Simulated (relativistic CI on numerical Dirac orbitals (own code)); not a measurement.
## Pa3+: M4,5 absorption edge

Computed with this model: Dirac-Coulomb-Breit CI, separate exchange-only KLI orbitals for each configuration, a model potential for QED, multiplet model of core-to-valence dipole absorption, unscaled Slater integrals; configurations [Rn] 5f2 → [Ar] 3d9 4s2 4p6 4d10 4f14 5s2 5p6 5d10 5f3 6s2 6p6; 300 K; Lorentzian 3 eV and Gaussian 0.5 eV FWHM. Energies are those of the free ion, without screening or charge transfer. The branching ratio is the share of the lower-energy edge in the whole absorption, uncertain by about 0.02 where the edges overlap. S is read from ⟨S²⟩ = S(S + 1).

free ion: ground-state S = 0.95, centroid 3494.40 eV, branching ratio 0.691. Peaks (eV, height): 3443.5 (100), 3608.5 (36).

The statistical ratio of this edge is 3/5 = 0.600. Values above it arise where the holes sit mainly in the j = l + 1/2 valence subshell or the ground state has high spin; values below it where core-valence Coulomb terms move weight to the upper edge, as in nearly empty shells. At deep edges of heavy elements the radial integrals of the two core levels differ, which raises the baseline.

Strongest unbroadened transitions for free ion:

```tsv
Energy (eV)	Relative strength
3442.70	19.1
3442.88	16.5
3442.96	14.0
3443.21	45.0
3443.59	100.0
3443.67	19.9
3443.72	11.0
3443.93	24.6
3444.03	14.7
3444.66	10.3
3606.88	18.1
3607.36	17.3
3607.65	27.9
3608.46	14.9
3608.94	19.3
3609.36	12.0
3609.76	12.1
3610.27	11.2
```
